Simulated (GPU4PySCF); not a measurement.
A structure optimised at PBE-D3(BJ)/def2-TZVP, used in a GPU4PySCF frequency run:

```xyz
29

C     -2.4337    -2.7260     1.2494
C     -2.2213    -1.4287     0.4928
O     -0.8845    -1.3977    -0.0197
Si    -0.1636    -0.0596    -0.6602
C     -0.7301     0.3417    -2.3863
O     -0.5057     1.1670     0.4062
C     -0.0429     2.5081     0.2219
C     -0.2728     3.2962     1.4977
O      1.4550    -0.3571    -0.7579
C      2.2353    -0.7591     0.3775
C      3.7070    -0.6873     0.0193
H     -1.7356    -2.7972     2.0952
H     -3.4607    -2.7774     1.6400
H     -2.2676    -3.5901     0.5909
H     -2.9396    -1.3542    -0.3447
H     -2.3871    -0.5609     1.1536
H     -0.2258     1.2391    -2.7727
H     -0.5073    -0.4908    -3.0678
H     -1.8141     0.5250    -2.4085
H      1.0312     2.5063    -0.0395
H     -0.5859     2.9771    -0.6192
H      0.0651     4.3356     1.3735
H     -1.3407     3.3059     1.7572
H      0.2807     2.8471     2.3341
H      2.0135    -0.1023     1.2379
H      1.9531    -1.7861     0.6653
H      3.9284    -1.3433    -0.8342
H      4.3243    -1.0055     0.8723
H      3.9919     0.3390    -0.2524
```

**Question.** Write its SMILES and formula.

**Answer.** CCO[Si](C)(OCC)OCC, C7H18O3Si

**Question.** What are its rotational constants (standard atomic weights)?

**Answer.** 0.81870, 0.67407, 0.50355 GHz
